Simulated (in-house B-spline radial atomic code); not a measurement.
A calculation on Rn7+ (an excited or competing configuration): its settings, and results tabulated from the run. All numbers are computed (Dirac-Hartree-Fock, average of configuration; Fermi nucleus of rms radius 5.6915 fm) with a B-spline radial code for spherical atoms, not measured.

Command:
```bash
python run_scf.py task.json out
```
Settings (nuclear radius in fm, mass in u):
```
Z                86
configuration    [Xe] 4f13 5d10 6s1 7d1
hamiltonian      dirac
method           hf
spin_polarised   False
nucleus          fermi
rms_radius       5.6915
atomic_mass      222.01758
speed_of_light   137.035999084
```

Output (hartree, bohr):
```
 radial grid: 69 intervals, B-splines of order 8, outer radius 31.8182 bohr

 iter        energy (Eh)    residual
    1      -23566.989464    1.26e+00
    2      -23578.180978    4.11e-01
    3      -23580.317248    1.08e-01
    4      -23580.451406    3.49e-02
    5      -23580.466087    1.05e-02
    6      -23580.467452    3.06e-03
    7      -23580.467594    1.13e-04
    8      -23580.467594    1.57e-05
    9      -23580.467594    1.11e-06
   10      -23580.467594    5.15e-08

 total energy                    -23580.46759
 kinetic                           27924.9108
 electron-nucleus                 -59741.7984
 electron-electron                  8236.4200

 first-order corrections (not in the total)
   Gaunt                            32.8773
   retardation                      -3.4825
   frequency dependence             -0.7168
   self-energy                      25.4753
   Uehling                          -5.7571
   Wichmann-Kroll                    0.2824
   recoil                            0.0342

 orbital      occ     eigenvalue          <r>       <r^2>       <1/r>       <r^4>       r_max    small
 1s1/2      2.000     -3645.5874    0.0150432 0.000315311      109.17 2.78759e-07    0.009128  1.09e-01
 2s1/2      2.000      -673.3148    0.0625016  0.00469457     27.2392  3.9083e-05     0.05363  2.54e-02
 2p1/2      2.000      -646.8357    0.0510996  0.00328705     27.1485 2.29017e-05     0.03896  2.54e-02
 2p3/2      4.000      -545.6199    0.0604873  0.00445815     21.0708  3.9091e-05      0.0471  2.21e-02
 3s1/2      2.000      -171.4093     0.162312   0.0302992     9.98027  0.00139381      0.1509  8.63e-03
 3p1/2      2.000      -159.4678     0.153241   0.0274745     9.87617   0.0012031      0.1404  8.56e-03
 3p3/2      4.000      -136.3042     0.170165   0.0336632     8.28673  0.00177986      0.1566  7.59e-03
 3d3/2      4.000      -117.1344     0.147605   0.0255753     8.16836  0.00115633      0.1213  7.45e-03
 3d5/2      6.000      -112.3286     0.152694   0.0272419     7.82622  0.00129659      0.1257  7.19e-03
 4s1/2      2.000       -45.7088     0.355278    0.142499      4.2557   0.0291213      0.3375  3.03e-03
 4p1/2      2.000       -40.4056     0.355299    0.143639     4.14538   0.0302918      0.3345  2.93e-03
 4p3/2      4.000       -34.4591     0.388476    0.171427     3.61945   0.0430264      0.3659  2.59e-03
 4d3/2      4.000       -25.8702     0.388879    0.174328     3.42876   0.0471843      0.3556  2.38e-03
 4d5/2      6.000       -24.7480     0.399388    0.183637     3.31013   0.0522319      0.3652  2.29e-03
 5s1/2      2.000       -12.3101     0.765607    0.654607     1.81762    0.604167      0.7177  8.73e-04
 5p1/2      2.000       -10.2763     0.803175    0.723398     1.71095    0.750511      0.7443  7.94e-04
 5p3/2      4.000        -8.9815     0.875761     0.85908     1.52728     1.05534      0.8113  6.88e-04
 4f5/2      5.571       -13.5582     0.397618    0.186205     3.00846   0.0634119      0.3173  1.93e-03
 4f7/2      7.429       -13.2875     0.402972    0.191105     2.96422   0.0666722      0.3216  1.90e-03
 5d3/2      4.000        -5.8865     0.994723     1.11928     1.31792     1.87194      0.8928  5.34e-04
 5d5/2      6.000        -5.6960      1.02282     1.18254     1.27433      2.0856      0.9177  5.07e-04
 6s1/2      1.000        -4.1216      1.61075     2.87649    0.822547     11.3404        1.53  2.47e-04
 7d3/2      0.400        -1.3997      4.01211     17.9165    0.328422     427.673       4.125  6.12e-05
 7d5/2      0.600        -1.3833      4.06312     18.3741    0.324125     449.455       4.183  6.02e-05
```

Cost of the run: 1.1 s on 1 thread of Intel(R) Xeon(R) 6975P-C (shared host).

For the Dirac Hamiltonian the kinetic term is c α·p + (β - 1)c².
